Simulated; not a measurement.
One change: `CC(C)(C)C[SiH3]` becomes `CC(C)(C)C(N)=O`.

PBE0-D4/def2-TZVP geometries, multiplicity 1. Each molecule was computed in one conformer, which needn't be the lowest.

```
                                      property  `CC(C)(C)C[SiH3]`
size of the dipole moment (PBE/def2-TZVPP) / D               0.99
           LUMO energy (B3LYP/def2-TZVPP) / eV               0.40
             LUMO energy (PBE/def2-TZVPP) / eV              -0.14
          HOMO–LUMO gap (PBE0/def2-TZVPP) / eV               9.04
             HOMO energy (PBE/def2-TZVPP) / eV              -7.12
            LUMO energy (PBE0/def2-TZVPP) / eV               0.66
```

**Question.** Give the same properties after the change, and the shifts. (An estimate is asked.)

**Answer.** Computed: 
```json
{"property": "size of the dipole moment (PBE/def2-TZVPP) / D", "`CC(C)(C)C(N)=O`": "3.47", "shift": "2.48"}
{"property": "LUMO energy (B3LYP/def2-TZVPP) / eV", "`CC(C)(C)C(N)=O`": "0.33", "shift": "-0.07"}
{"property": "LUMO energy (PBE/def2-TZVPP) / eV", "`CC(C)(C)C(N)=O`": "-0.28", "shift": "-0.14"}
{"property": "HOMO–LUMO gap (PBE0/def2-TZVPP) / eV", "`CC(C)(C)C(N)=O`": "7.81", "shift": "-1.23"}
{"property": "HOMO energy (PBE/def2-TZVPP) / eV", "`CC(C)(C)C(N)=O`": "-5.54", "shift": "1.58"}
{"property": "LUMO energy (PBE0/def2-TZVPP) / eV", "`CC(C)(C)C(N)=O`": "0.67", "shift": "0.01"}
```

Dipoles are sizes alone; their direction can turn.

B3LYP here is the variant with VWN-RPA as its local correlation; programs differ in this.

Positive LUMOs are unbound, so they and the gaps depend on the basis.

Wall-clock times of runs on species here (18 to 20 atoms): PBE0-D4/def2-TZVPP single point (2 runs), 4.3 to 4.5 s each; PBE0-D4/def2-TZVP relaxation (2 runs), 15 to 37 s each. They ran on one NVIDIA H100 GPU, with 2 threads of AMD EPYC 7R13. The hosts and some GPUs were shared with other jobs. The program was a development build.
